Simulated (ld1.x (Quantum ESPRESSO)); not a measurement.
# Building the RRKJ potential for carbon (C) (LDA (PZ), scalar-relativistic).

C (Z = 6), norm-conserving RRKJ (Kleinman–Bylander form), made with ld1.x (Quantum ESPRESSO) 7.5 (LDA (PZ), scalar-relativistic). Core [He], reference 2s2 2p2. Waves: 2s (bound): rc 0.75 bohr; 2p (bound): rc 2.95 bohr. Local part: all-electron potential smoothed inside 0.95 bohr (lloc = -1). Core correction: none. rho0 = 0.02.

All-electron outer shells of the reference configuration (LDA (PZ), scalar-relativistic, ld1.x):

```
shell  level (eV)  outermost node (bohr)  outermost maximum (bohr)
   1s     -270.81                      –                      0.18
   2s      -13.64                   0.38                      1.22
   2p       -5.42                      –                      1.19
```

Q: Does the generator finish with these settings?

A: No. ld1.x (Quantum ESPRESSO) 7.5 stopped with "compute_chi: n is too large": the Bessel-function wave could not be built (negative determinant in compute_phi), and the routine for χ then failed on it.

Run time: the run behind this lasted 0.65 s of wall time on one thread (processor not recorded).
